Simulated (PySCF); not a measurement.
## A small calculation by hand: dipole moment from atomic charges

Ga(H)2(Cl)(NH3) (ClGaH5N), SMILES N.[Cl][GaH2] (of its parts, which are bonded in the computed structure), neutral, multiplicity 1. Atoms are numbered in the order given.

```xyz
8

Ga     0.5871    -0.3784     0.0000
H      1.1777    -0.7787     1.3977
H      1.1777    -0.7787    -1.3977
Cl    -0.3888     1.6149     0.0000
N     -1.2934    -1.3798     0.0000
H     -1.4652    -1.9506    -0.8273
H     -1.4652    -1.9506     0.8273
H     -1.9617    -0.6053     0.0000
```

Geometry: PBE0-D3(BJ)/def2-SVP.

Charges (e) from PBE0/def2-TZVPD run with PySCF:

```
atom  ESP fit     IAO
----  -------  ------
Ga1     0.533   0.471
H2     -0.196  -0.161
H3     -0.196  -0.161
Cl4    -0.387  -0.425
N5     -0.760  -0.621
H6      0.347   0.296
H7      0.347   0.296
H8      0.312   0.306
```

The dipole moment of the full density is 5.66 D.

Task: What dipole moment does each set of point charges give, and which comes closer to that of the density?

Result: 
μ = Σ q r, and 1 e Å = 4.8032 D.
ESP fit: Σ q r = (-0.644, -1.015, 0.000) e Å, |μ| = 5.78 D.
IAO: Σ q r = (-0.602, -1.097, 0.000) e Å, |μ| = 6.01 D.
ESP fit comes closer in size. Point charges leave out the atoms' own dipoles (lone pairs, polarised bonds); fits to the potential absorb them, partitions of the density don't.
